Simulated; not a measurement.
The numbers below are computed, except where a source is named.
Es2+, configuration [Rn] 5f10 7d1 (not the ground configuration).

Code: a radial shooting solver on a logarithmic mesh with Libxc functionals. Model: scalar-relativistic Kohn-Sham, r2SCAN, spin-unpolarised, spherical densities, finite nucleus; meta-GGA in the generalised Kohn-Sham scheme; Fermi nuclear charge, rms radius 5.85 fm (estimated from 0.836 A^(1/3) + 0.57 fm).

Energy parts (eV):
| part | energy |
|---|---|
| total | -919669.17 |
| kinetic | 1117695.51 |
| electron-nucleus | -2359095.19 |
| Hartree | 336407.44 |
| exchange-correlation | -14676.93 |

Orbitals (lengths in bohr, moments of r in powers of bohr; r(90%) holds 90 % of the orbital's charge):
| orbital | occ. | eigenvalue (eV) | r(90%) |
|---|---|---|---|
| 1s | 2 | -139161.3 | 0.0228 |
| 2s | 2 | -26840.11 | 0.0802 |
| 2p | 6 | -21677.06 | 0.0799 |
| 3s | 2 | -6967.466 | 0.194 |
| 3p | 6 | -5554.135 | 0.207 |
| 3d | 10 | -4460.361 | 0.195 |
| 4s | 2 | -1875.745 | 0.406 |
| 4p | 6 | -1414.209 | 0.445 |
| 4d | 10 | -995.3807 | 0.471 |
| 4f | 14 | -569.8040 | 0.476 |
| 5s | 2 | -449.0714 | 0.816 |
| 5p | 6 | -302.3460 | 0.930 |
| 5d | 10 | -159.2561 | 1.10 |
| 5f | 10 | -28.6316 | 1.73 |
| 6s | 2 | -83.0074 | 1.80 |
| 6p | 6 | -47.9104 | 2.26 |
| 7d | 1 | -7.4441 | 8.44 |

The highest occupied level is 7d at -7.444 eV. The density falls to 0.001 e/bohr^3 at r = 3.38 bohr. Summed over all electrons, <r^2> = 88.63 bohr^2, which gives a Langevin (diamagnetic) susceptibility term of -70.2 x 10^-6 cm^3/mol.

The calculation behind this took 0.17 s (wall time) on one thread (processor not recorded).
